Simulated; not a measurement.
Cost and result for the atomization energy of C₉H₁₂, SMILES `CCc1cccc(C)c1` (21 atoms, 21 bonds).

```xyz
21

C     2.710   -1.167   -0.127
C     2.058    0.054   -0.766
C     0.566    0.054   -0.600
C    -0.257   -0.562   -1.538
C    -1.630   -0.592   -1.355
C    -2.198   -0.009   -0.233
C    -1.399    0.612    0.722
C    -2.002    1.222    1.951
C    -0.024    0.635    0.518
H     2.328   -2.090   -0.571
H     3.795   -1.150   -0.259
H     2.499   -1.205    0.945
H     2.305    0.084   -1.832
H     2.473    0.964   -0.322
H     0.183   -1.013   -2.422
H    -2.264   -1.065   -2.097
H    -3.275   -0.029   -0.099
H    -2.058    0.490    2.763
H    -1.406    2.063    2.311
H    -3.016    1.578    1.762
H     0.610    1.127    1.251
```

Charge 0, multiplicity 1. The structure was optimised at the PBE0-D4/def2-TZVP level. It is one conformer, not always the lowest. Program: an electronic-structure code. All runs use 2 threads of an AMD EPYC 7R13 on a shared host and a share of an NVIDIA H100 80 GB. Times are those of one run each, without the atoms' runs, and a repeat can differ threefold. Electronic energies, without spin–orbit coupling; frozen cores. CCSD(T)/CBS adds CCSD(T) − MP2 in def2-TZVPP to the MP2 limit, and its time is that of the two runs behind it. T1 = 0.010; the RHF reference is unstable towards UHF.

CCSD(T)/CBS is a level of theory with its own doubt, some kJ/mol a heavy atom from the limit and from the frozen cores, so smaller differences don't rank the functionals.

```
                          level  functions  wall time  atomization (kJ/mol)  difference from CCSD(T)/CBS  per bond
           revPBE-D4/def2-TZVPP        447      2.3 s                9503.3                         84.1       4.0
         LDA (SPW92)/def2-TZVPP        447      2.3 s               10803.8                       1384.6      65.9
             PBE0-D4/def2-TZVPP        447      2.5 s                9576.4                        157.2       7.5
            BHLYP-D4/def2-TZVPP        447      2.7 s                9215.0                       -204.2      -9.7
          r2SCANh-D4/def2-TZVPP        447      2.8 s                9452.9                         33.7       1.6
             BLYP-D4/def2-TZVPP        447      2.8 s                9436.4                         17.2       0.8
PBE-D4/def2-TZVPP (with forces)        447      2.9 s                9718.7                        299.5      14.3
             ωB97X-V/def2-TZVPP        447      3.9 s                9441.9                         22.7       1.1
              B2PLYP/def2-TZVPP        447        4 s                9370.9                        -48.3      -2.3
               CCSD(T)/def2-SVP        186      4.1 s                9116.9                       -302.3     -14.4
                 MP2/def2-QZVPP        873       16 s                9533.4                        114.2       5.4
             CCSD(T)/def2-TZVPP        447       28 s                9218.4                       -200.8      -9.6
              CCSD(T)/CBS(def2)          –       44 s                9419.2                          0.0       0.0
```

Leaving LDA and LC-ωPBE aside and taking each functional with its dispersion term where it has one, the values spread over 503.7 kJ/mol, from BHLYP-D4 to PBE-D4. LDA lies +1139.2 kJ/mol from PBE without D4, its usual overbinding. In def2-TZVPP, CCSD(T) changes the Hartree–Fock value by +2113.8 kJ/mol (the triples alone add +149.0 kJ/mol) and MP2 changes it by +2311.2 kJ/mol; breaking electron pairs costs correlation energy, which Hartree–Fock lacks. The D4 term adds +85.6 kJ/mol with B3LYP and +45.9 kJ/mol with PBE0; it sums over pairs of atoms, weighted by their polarisabilities, and B3LYP, whose exchange is more repulsive, gets the larger term.

B3LYP here is the variant with VWN-RPA as its local correlation; programs differ in this.
